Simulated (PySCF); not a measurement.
An unknown gives this computed stick spectrum. The calculation used TDDFT B3LYP/def2-SVPD, vertical, gas phase, core orbitals frozen in the response in PySCF. Geometries: GFN2-xTB, one conformer each.

```
state  λ (nm)       f
   S1   155.7  0.0008
   S2   150.3  0.0066
   S3   143.5  0.0076
   S4   141.4   0.013
   S5   139.1   0.021
   S6   137.2  0.0080
   S7   135.0   0.020
   S8   134.3  0.0074
```

Orbital energies (eV): HOMO-3 -10.27, HOMO-2 -9.83, HOMO-1 -9.44, HOMO -9.30, LUMO -0.30, LUMO+1 0.25, LUMO+2 0.83.

Question: Which structure fits?
A. `FC(F)O[C@H]1CO[SiH2]O1`
B. `FCCCO[Si](F)(F)F`
C. `FC[SiH2]COC(F)(F)F`
D. `O=C(O)c1ccccc1`

Answer: B. Its S1, at 7.96 eV, is the highest among the candidates; the nearest of the others has S1 at 7.31 eV. S1 is HOMO→LUMO (90%). Löwdin shares by element: HOMO oxygen 43%, carbon 18% or more, hydrogen 10% or more, fluorine 6% or more (atoms not listed hold the other 24%); LUMO silicon 44%, oxygen 10%, fluorine 9% or more, carbon 8% or more (atoms not listed hold the other 29%). At the same level the other candidates give, for their lowest levels:
- `O=C(O)c1ccccc1`: 256 nm (f 0.000); 250 nm (f 0.019); 226 nm (f 0.232); 194 nm (f 0.000); 191 nm (f 0.141); T1 3.85 eV; HOMO -7.50, LUMO -1.77 eV
- `FC(F)O[C@H]1CO[SiH2]O1`: 181 nm (f 0.003); 168 nm (f 0.020); 163 nm (f 0.007); 159 nm (f 0.020); 153 nm (f 0.000); T1 6.56 eV; HOMO -8.40, LUMO -0.43 eV
- `FC[SiH2]COC(F)(F)F`: 170 nm (f 0.023); 165 nm (f 0.015); 160 nm (f 0.039); 154 nm (f 0.017); 152 nm (f 0.064); T1 6.81 eV; HOMO -8.51, LUMO -0.23 eV

Conformer computed: `[F:1][CH2:2][CH2:3][CH2:4][O:5][Si:6]([F:7])([F:8])[F:9]`: F1–C2–C3–C4 -61°, C2–C3–C4–O5 -179°, C3–C4–O5–Si6 -179°, C4–O5–Si6–F7 64°.
Triplets come from the Tamm–Dancoff approximation.

Run times: 4 timed runs behind this (TDDFT B3LYP/def2-SVPD; inputs of 15 atoms) took 38 to 87 s of wall time each, on one thread of Intel Xeon Platinum 8259CL (where recorded). Some hosts were shared, so the times are rough.
